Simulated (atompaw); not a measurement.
How hard is this Cu (Z = 29) PAW (atompaw) potential?

```
Element                 : Cu (Z = 29)
Generator               : atompaw 4.2.0.5
Type                    : PAW
Functional              : PBE
Relativity              : scalar-relativistic
Frozen core             : [Ar]
Valence charge          : 11
Reference configuration : 3d9.5 4s0 4p0 (charge +1.5)
Partial waves           : 4s (bound, empty): rc 2.25 bohr; 4s channel at -0.7 Ry: rc 2.25 bohr; 4p (bound, empty): rc 2.15 bohr; 4p channel at -0.45 Ry: rc 2.15 bohr; 3d (bound): rc 1.35 bohr; 3d channel at -0.85 Ry: rc 1.35 bohr
Local potential         : ultrasoft scheme with l = 3 at 0 Ry, radius 1.75 bohr
Core correction         : smooth core density matched at 1.95 bohr
Augmentation charge     : sinc compensation charge, radius 1.95 bohr; PAW radius 2.25 bohr; waves and projectors: custom rrkj vanderbiltortho
```

The pseudo-atom Hamiltonian at the reference potential is diagonalised in spherical Bessel functions j_l(qr) that vanish at 20 bohr, with q² up to the cutoff. All-electron valence levels (Ry): 4s -1.2405, 4p -0.7850, 3d -1.5567.

Question: How do the lowest levels (Ry) of each channel move with the cutoff, and are there ghosts?

Answer:

```json
{"cutoff (Ry)": "8", "s #1": "-1.2404", "p #1": "-0.7849", "d #1": "-0.3896", "f #1": "-0.1447", "Σ f·Δε (mRy)": "11086.5"}
{"cutoff (Ry)": "15", "s #1": "-1.2405", "p #1": "-0.7850", "d #1": "-0.5793", "f #1": "-0.1447", "Σ f·Δε (mRy)": "9284.4"}
{"cutoff (Ry)": "25", "s #1": "-1.2405", "p #1": "-0.7850", "d #1": "-0.9598", "f #1": "-0.1447", "Σ f·Δε (mRy)": "5670.2"}
{"cutoff (Ry)": "40", "s #1": "-1.2405", "p #1": "-0.7850", "d #1": "-1.4697", "f #1": "-0.1447", "Σ f·Δε (mRy)": "825.5"}
{"cutoff (Ry)": "50", "s #1": "-1.2405", "p #1": "-0.7850", "d #1": "-1.5511", "f #1": "-0.1447", "Σ f·Δε (mRy)": "52.3"}
{"cutoff (Ry)": "70", "s #1": "-1.2405", "p #1": "-0.7850", "d #1": "-1.5557", "f #1": "-0.1447", "Σ f·Δε (mRy)": "9.1"}
{"cutoff (Ry)": "100", "s #1": "-1.2405", "p #1": "-0.7850", "d #1": "-1.5565", "f #1": "-0.1447", "Σ f·Δε (mRy)": "1.0"}
{"cutoff (Ry)": "140", "s #1": "-1.2405", "p #1": "-0.7850", "d #1": "-1.5566", "f #1": "-0.1447", "Σ f·Δε (mRy)": "0.3"}
{"cutoff (Ry)": "400", "s #1": "-1.2405", "p #1": "-0.7850", "d #1": "-1.5566", "f #1": "-0.1447", "Σ f·Δε (mRy)": "0.0"}
```

Result: no extra level below or beside the all-electron valence levels (s, p, d, f tested); 10 mRy is reached at 70 Ry and 1 mRy at 110 Ry.

The atompaw run behind this took 3 s of wall time on one thread (processor not recorded).
